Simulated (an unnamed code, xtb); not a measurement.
One start relaxed at several levels (xtb for GFN2-xTB, else the unnamed code in def2-TZVP; the unnamed code runs unrestricted): C3H5 (intended: SMILES C=C[CH2]), force-field geometry of the drawing.

```xyz
8

C     -1.0971     0.4219    -0.4681
C      0.0549     0.3401     0.1978
C      0.8942    -0.8915     0.1171
H     -1.6994     1.3223    -0.4023
H     -1.4474    -0.4033    -1.0811
H      0.3887     1.1756     0.8057
H      1.0154    -1.3277     1.1303
H      1.8909    -0.6373    -0.2994
```
Charge 0, spin multiplicity 2.

The start has about Cs symmetry, which a relaxation tends to keep; saddle points are then followed down their imaginary modes, and whether a run stops on one can hang on numerical noise. Bonds are judged by distance (1.2 times the sum of covalent radii, 1.32 for bridging hydrogen, 1.5 where pieces are held stiffly; atoms across a flat four-ring of two O, N, S or halogen bridges, and doubly bridged s-block atoms, are not joined).

The multiplicity alone is fixed; the levels may sit in different spatial states.

```
level               first stationary point  lowering from it (kcal/mol)  final structure  point group  C–C bonds (Å)   C–H bonds (Å)  lowest mode (cm⁻¹)  rough cost (core-s, shared machine)
-----------  -----------------------------  ---------------------------  ---------------  -----------  -------------  --------------  ------------------  -----------------------------------
GFN2-xTB     first-order saddle, 582i cm⁻¹                         19.5       same bonds          C2v          1.372  1.074 to 1.083                 426                                    -
PBE0-D3(BJ)                        minimum                          0.0       same bonds          C2v     (withheld)      (withheld)          (withheld)                                  200
```

Question: Estimate the withheld PBE0-D3(BJ) entries.

Answer: 
- PBE0-D3(BJ), C–C bonds (Å): 1.378
- PBE0-D3(BJ), C–H bonds (Å): 1.082 to 1.088
- PBE0-D3(BJ), lowest mode (cm⁻¹): 424

GFN2-xTB: This xTB method has no spin polarisation; the multiplicity only sets the occupations.
PBE0-D3(BJ): At the end point <S²> = 0.79.
